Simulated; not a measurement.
The numbers below are computed, except where a source is named.
Ionisation ladder of terbium, from Tb XXVII to Tb XXXIV. Each ion is in the ground configuration listed by NIST, and IE = E(next ion) - E(this ion). Level of theory: Dirac Kohn-Sham, BLYP, spin-unpolarised, spherical densities, finite nucleus; open shells fill j = l - 1/2 first; Fermi nuclear charge, rms radius 5.06 fm (a radial shooting solver on a logarithmic mesh with Libxc functionals).

species,configuration,E (hartree),"IE, Delta-SCF (eV)","IE, NIST (eV)",kind,error (eV)
Tb XXVII,[Kr] 4d3,-11402.9900,910.56,909,theory,+1.6
Tb XXVIII,[Kr] 4d2,-11369.5276,954.46,954,theory,+0.5
Tb XXIX,[Kr] 4d1,-11334.4519,998.93,997,theory,+1.9
Tb XXX,[Kr],-11297.7418,1167.3,1165,theory,+2.3
Tb XXXI,[Ar] 3d10 4s2 4p5,-11254.8446,1212.2,1208,theory,+4.2
Tb XXXII,[Ar] 3d10 4s2 4p4,-11210.2978,1257.4,1256,theory,+1.4
Tb XXXIII,[Ar] 3d10 4s2 4p3,-11164.0895,1302.9,1301,theory,+1.9
Tb XXXIV,[Ar] 3d10 4s2 4p2,-11116.2094,1399.2,1393,theory,+6.2

Reference values: NIST Atomic Spectra Database (exp. = measured, semi-emp. = semi-empirical, theory = theoretical value adopted there). The ionisation energy per charge of the ion left behind rises most, in proportion, at Tb XXX ([Kr]), from 34.446 to 38.910 eV. Spin polarisation and multiplet splitting are left out, so open shells lie too high by an amount that depends on their filling.

Beside tabulated values, note that spin-unpolarised runs miss the spin-polarisation part of the exchange energy of open shells.

Cost: 9 timed runs behind this needed 0.09 to 3.8 s of wall time each (median 0.09 s), on one thread (processor not recorded).
